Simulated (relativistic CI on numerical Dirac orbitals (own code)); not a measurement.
Bk2+: 5f valence photoemission

Computed with this model: Dirac-Coulomb-Breit CI, KLI orbitals optimised for each configuration, model QED (radiative potential, 1s self-energy scaled to tabulated hydrogen-like ionisation energies), valence Slater integrals scaled by 0.7, multiplet model of photoemission in the sudden approximation; configurations [Rn] 5f9 → [Rn] 5f8; 80 K; Lorentzian 0.28 eV and Gaussian 0.3 eV FWHM. Energies are those of the free ion, without screening or charge transfer. The energies are binding energies and can lie tens of eV above those of solids. S is read from ⟨S²⟩ = S(S + 1).

Field parameters in Wybourne normalisation; cubic f-shell fields have B⁴₄ = √(5/14) B⁴₀ and B⁶₄ = −√(7/2) B⁶₀. The field is a parameter set, without covalency.

free ion: ground-state S = 2.17, centroid 21.52 eV. Peaks (eV, height): 19.7 (87), 21.9 (100), 23.1 (44), 25.1 (7).

Oh, B40 = -3110, B60 = -390 cm⁻¹: ground-state S = 2.17, centroid 21.52 eV. Peaks (eV, height): 19.7 (93), 22.0 (100), 23.1 (43), 25.2 (6).

Strongest unbroadened transitions for Oh, B40 = -3110, B60 = -390 cm⁻¹:

```tsv
Energy (eV)	Relative strength
19.69	11.6
19.70	36.7
19.71	13.9
19.74	100.0
20.13	24.7
20.33	26.8
21.27	11.2
21.28	17.5
21.33	10.2
21.75	47.1
21.76	38.6
21.92	15.9
22.12	27.0
22.15	10.4
22.18	37.7
22.20	17.0
22.63	13.6
23.20	14.5
```
